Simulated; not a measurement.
Isoelectronic series with 17 electrons, all held in the configuration [Ne] 3s2 3p5, which need not be the ground one along the series. Calculated with a radial shooting solver on a logarithmic mesh with Libxc functionals: scalar-relativistic Kohn-Sham, r2SCAN, spin-polarised, spherical densities, finite nucleus; open shells are filled with parallel spins first (spin-orbit coupling, left out, can overturn this in heavy ions); meta-GGA in the generalised Kohn-Sham scheme; Fermi nuclear charge, rms radius of each element as measured or else 0.836 A^(1/3) + 0.57 fm. Total energies (hartree) and mean radii <r> (bohr):

| ion | E (hartree) | 3p down | 3p up | 3s down |
|---|---|---|---|---|
| Cl | -461.59562 | 1.857 | 1.820 | 1.551 |
| Ti5+ | -846.76958 | 0.9984 | 0.9937 | 0.9578 |
| Co10+ | -1355.14605 | 0.7018 | 0.6998 | 0.6971 |
| Ge15+ | -1988.36321 | 0.5432 | 0.5421 | 0.5485 |
| Rb20+ | -2748.74853 | 0.4434 | 0.4427 | 0.4517 |
| Mo25+ | -3639.21097 | 0.3744 | 0.3739 | 0.3834 |
| Ag30+ | -4663.27610 | 0.3237 | 0.3233 | 0.3323 |
| Te35+ | -5825.13837 | 0.2848 | 0.2845 | 0.2926 |
| La40+ | -7129.7754 | 0.2540 | 0.2538 | 0.2608 |
| Sm45+ | -8583.0132 | 0.2289 | 0.2288 | 0.2346 |
| Ho50+ | -10191.7857 | 0.2081 | 0.2080 | 0.2127 |
| Hf55+ | -11964.2021 | 0.1906 | 0.1904 | 0.1940 |
| Ir60+ | -13909.9972 | 0.1755 | 0.1754 | 0.1777 |
| Pb65+ | -16040.5989 | 0.1624 | 0.1623 | 0.1635 |
| Fr70+ | -18369.6054 | 0.1510 | 0.1509 | 0.1508 |
| U75+ | -20913.8735 | 0.1408 | 0.1408 | 0.1394 |

Cost: 16 timed runs behind this took 0.09 to 2.7 s of wall time each (median 0.1 s), on one thread of Arm Neoverse V2. The hosts were shared with other jobs.
